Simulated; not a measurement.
Sg10+, 96 electrons, occupied as [Rn] 5f10 (the NIST ground configuration).

All-electron calculation, non-relativistic Kohn-Sham, PBE, spin-polarised, spherical densities, point nucleus; open shells are filled with parallel spins first (spin-orbit coupling, left out, can overturn this in heavy ions); relativity is left out, which matters for an element this heavy. Program: a radial shooting solver on a logarithmic mesh with Libxc functionals.

Energy parts (hartree):
| part | energy |
|---|---|
| total | -35899.4569 |
| kinetic | 35893.5804 |
| electron-nucleus | -84550.9475 |
| Hartree | 13300.3853 |
| exchange-correlation | -542.4750 |

Orbitals (lengths in bohr, moments of r in powers of bohr):
orbital  occ.  eigenvalue (hartree)   <1/r>       <r^4>
1s down     1             -4960.870   105.4   1.851e-07
1s up       1             -4960.870   105.4   1.851e-07
2s up       1             -890.8953   25.15  0.00002830
2s down     1             -890.8906   25.15  0.00002830
2p up       3             -866.2207   25.21  0.00001740
2p down     3             -866.2180   25.21  0.00001739
3s up       1             -240.0961   10.03   0.0008703
3s down     1             -240.0481   10.03   0.0008703
3p up       3             -227.6430   10.01   0.0007440
3p down     3             -227.5986   10.01   0.0007440
3d up       5             -204.3657   9.974   0.0004607
3d down     5             -204.3324   9.975   0.0004606
4s up       1             -69.96653   4.677     0.01515
4s down     1             -69.94779   4.678     0.01513
4p up       3             -63.92771   4.609     0.01511
4p down     3             -63.90799   4.610     0.01509
4d up       5             -52.59435   4.480     0.01457
4d down     5             -52.57140   4.481     0.01454
4f up       7             -36.68430   4.292     0.01227
4f down     7             -36.64839   4.292     0.01225
5s up       1             -20.83358   2.286      0.2213
5s down     1             -20.70510   2.288      0.2211
5p up       3             -18.25545   2.205      0.2511
5p down     3             -18.12589   2.207      0.2511
5d up       5             -13.59929   2.031      0.3375
5d down     5             -13.46897   2.032      0.3387
5f up       7              -7.73587   1.704      0.6828
5f down     3              -7.61171   1.700      0.6980
6s up       1              -7.37377   1.095       3.408
6s down     1              -7.31872   1.087       3.474
6p up       3              -6.45625   1.026       4.363
6p down     3              -6.41005   1.018       4.452
6d up       0              -4.91518  0.8864       7.665
6d down     0              -4.88479  0.8798       7.830
7s up       0              -3.69408  0.6030       34.92
7s down     0              -3.67922  0.6009       35.43

The highest occupied level is 6p down at -174.43 eV. The spin density at the nucleus is -0.278 e/bohr^3 (1s 0.003, 2s -0.659, 3s -1.013, 4s -0.680, 5s -1.705, 6s 3.776). For comparison, the ionisation energy in NIST's Atomic Spectra Database is 200 eV (theoretical). In exact Kohn-Sham theory the highest level is minus the ionisation energy, but local and semilocal functionals leave it too shallow, through self-interaction and a potential that decays too fast; potentials with the right tail come closer. The electron density at the nucleus is 8.638e+05 e/bohr^3. Virial ratio -V/T = 2.00016. Summed over all electrons, <r^2> = 32.07 bohr^2, which gives a Langevin (diamagnetic) susceptibility term of -25.4 x 10^-6 cm^3/mol. Spin moment in Bohr magnetons: 4.

Cost: the calculation behind this took 0.25 s on one thread (processor not recorded).
